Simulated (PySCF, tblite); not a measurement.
Isomers of C6H11N2 (doublet state), one GFN2-xTB conformer each. Single-point energies are computed at B3LYP/pcH-1 (PySCF, gas phase, no added dispersion term), electronic only. GFN2-xTB treats the open shell by occupation alone, and not every SCF solution was tested for stability.

```json
{"SMILES": "[H]/N=C1/C[C@@H](C)[C@@H]([NH])C1", "GFN2-xTB relative energy (kJ/mol)": "102.3"}
{"SMILES": "C=CC[C@H]([NH])/C=N\\C", "GFN2-xTB relative energy (kJ/mol)": "206.0"}
{"SMILES": "CCCN1C[CH]C=N1", "GFN2-xTB relative energy (kJ/mol)": "0.0"}
{"SMILES": "[CH]1CN2CCN1CC2", "GFN2-xTB relative energy (kJ/mol)": "9.9"}
```

Conformers: `[H]/[N:5]=[C:4]1/[CH2:3][C@@H:2]([CH3:1])[C@@H:7]([NH:8])[CH2:6]1` (doublet state) with C6–C7–N8–H 94°, C1–C2–C3–C4 -87°, C2–C3–C4–N5 166°, C3–C4–C6–C7 -11°, C4–C6–C7–N8 152°; `[CH2:1]=[CH:2][CH2:3][C@H:4]([NH:5])/[CH:6]=[N:7]\[CH3:8]` (doublet state) with C1–C2–C3–C4 119°, C2–C3–C4–N5 73°, C3–C4–N5–H -31°, C3–C4–C6–N7 138°; `[CH3:1][CH2:2][CH2:3][N:4]1[CH2:5][CH:6][CH:7]=[N:8]1` (doublet state) with C1–C2–C3–N4 -63°, C2–C3–N4–C5 -75°.

Problem. What does B3LYP/pcH-1 give for the same structures?

Solution. 
```json
{"SMILES": "CCCN1C[CH]C=N1", "B3LYP/pcH-1 E (Eh)": "-344.71943", "B3LYP/pcH-1 (kJ/mol)": "0.0", "GFN2-xTB (kJ/mol)": "0.0", "point group": "C1"}
{"SMILES": "[H]/N=C1/C[C@@H](C)[C@@H]([NH])C1", "B3LYP/pcH-1 E (Eh)": "-344.71251", "B3LYP/pcH-1 (kJ/mol)": "18.2", "GFN2-xTB (kJ/mol)": "102.3", "point group": "C1"}
{"SMILES": "[CH]1CN2CCN1CC2", "B3LYP/pcH-1 E (Eh)": "-344.68539", "B3LYP/pcH-1 (kJ/mol)": "89.4", "GFN2-xTB (kJ/mol)": "9.9", "point group": "–"}
{"SMILES": "C=CC[C@H]([NH])/C=N\\C", "B3LYP/pcH-1 E (Eh)": "-344.66684", "B3LYP/pcH-1 (kJ/mol)": "138.1", "GFN2-xTB (kJ/mol)": "206.0", "point group": "C1"}
```

Both levels put the same isomer lowest; measured from each level's own lowest isomer, the values differ by up to 84.1 kJ/mol ([H]/N=C1/C[C@@H](C)[C@@H]([NH])C1: 102.3 against 18.2). As drawn, the lowest has an N–N linkage, which the highest lacks; the highest has an N–H bond, which the lowest lacks. Neighbours under 21 kJ/mol apart (CCCN1C[CH]C=N1 and [H]/N=C1/C[C@@H](C)[C@@H]([NH])C1) can change places with a better method, another conformer or zero-point energy.

Problem. What happens when harmonic zero-point energies from GFN2-xTB frequencies are added?

Solution. 
```csv
SMILES,ZPE (kJ/mol),electronic (kJ/mol),with ZPE (kJ/mol)
CCCN1C[CH]C=N1,423.5,0.0,0.0
[H]/N=C1/C[C@@H](C)[C@@H]([NH])C1,422.1,18.2,16.8
[CH]1CN2CCN1CC2,435.3,89.4,101.2
C=CC[C@H]([NH])/C=N\C,413.0,138.1,127.6
```

The zero-point energies span 22.3 kJ/mol. The order is unchanged.

Wall times with 19 atoms in the input: PySCF (4 runs), 73 s to 2.1 min each. They ran on one thread of Arm Neoverse V1 or Arm Neoverse V2. Each time covers all that its run computed. The hosts were shared with other jobs.
